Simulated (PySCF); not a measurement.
**Steps of a relaxation of [Gd(MeCN)]3+**

[Gd(MeCN)]3+ (singlet in the valence; each metal's 4f electrons, 7 of them, lie in its core potential, out of spins and levels). PySCF 2.14.0, RKS PBE0, Gd lcecp-1-SVP with ECP53, N def2-SVP, C def2-SVP, H def2-SVP; non-relativistic Hamiltonian with scalar-relativistic core potentials where named; density fitting; no spin-orbit coupling. Origin of the start: template. Columns: position (Å) and force (eV/Å). Energies are counted from the last step; some of the 7 steps are shown. Forces carry noise of the integration grid, about 0.01 to 0.03 eV/Å.

Run from Python with OMP_NUM_THREADS=2. Where DIIS fails, smearing, a level shift and second-order steps follow.
It took 17 s on 2 threads of AMD EPYC 7R43 64-Core Processor (Zen 3), on a shared host, from the converged density of the start.

```xyz
7
step 0  E = 0.821 eV
Gd    0.0000    0.0000   -0.7956     0.00    0.00    2.94
N     0.0000    0.0000    1.7369     0.00    0.00   -4.81
C    -0.0001    0.0000    2.8969     0.00    0.00    3.21
C    -0.0001    0.0000    4.3569     0.00    0.00   -1.88
H    -1.0277    0.0000    4.7202    -0.66    0.00    0.18
H     0.5138   -0.8900    4.7202     0.33   -0.57    0.18
H     0.5138    0.8900    4.7202     0.33    0.57    0.18
```

```xyz
7
step 2  E = 0.054 eV
Gd    0.0000    0.0000   -0.4315     0.00    0.00   -0.92
N     0.0000    0.0000    1.6652     0.00    0.00    2.28
C    -0.0001    0.0000    2.8707     0.00    0.00   -1.61
C    -0.0001    0.0000    4.2553     0.00    0.00    1.01
H    -1.0582    0.0000    4.6654     0.40    0.00   -0.25
H     0.5290   -0.9164    4.6654    -0.20    0.34   -0.25
H     0.5290    0.9164    4.6654    -0.20   -0.34   -0.25
```

```xyz
7
step 4  E = 0.000 eV
Gd    0.0000    0.0000   -0.4683     0.00    0.00    0.09
N     0.0000    0.0000    1.6883     0.00    0.00    0.01
C    -0.0001    0.0000    2.8778     0.00    0.00   -0.09
C    -0.0001    0.0000    4.2771     0.00    0.00    0.05
H    -1.0504    0.0000    4.6603     0.04    0.00   -0.02
H     0.5251   -0.9096    4.6604    -0.02    0.03   -0.02
H     0.5251    0.9096    4.6604    -0.02   -0.03   -0.02
```

**Question.** Where does the relaxation end?

**Answer.** It converges at step 6 in C3v:
```xyz
7
step 6  E = 0
Gd    0.0000    0.0000   -0.4625
N     0.0000    0.0000    1.6889
C    -0.0001    0.0000    2.8776
C    -0.0001    0.0000    4.2768
H    -1.0496    0.0000    4.6584
H     0.5247   -0.9090    4.6584
H     0.5247    0.9090    4.6584
```

**Question.** How did the contacts change?

**Answer.** 
| contact | start (Å) | end (Å) |
| --- | --- | --- |
| Gd1–N2 (MeCN) | 2.533 | 2.151 |


An lcecp potential fixes the number of 4f electrons, so in runs with it no electron can move into or out of that shell.
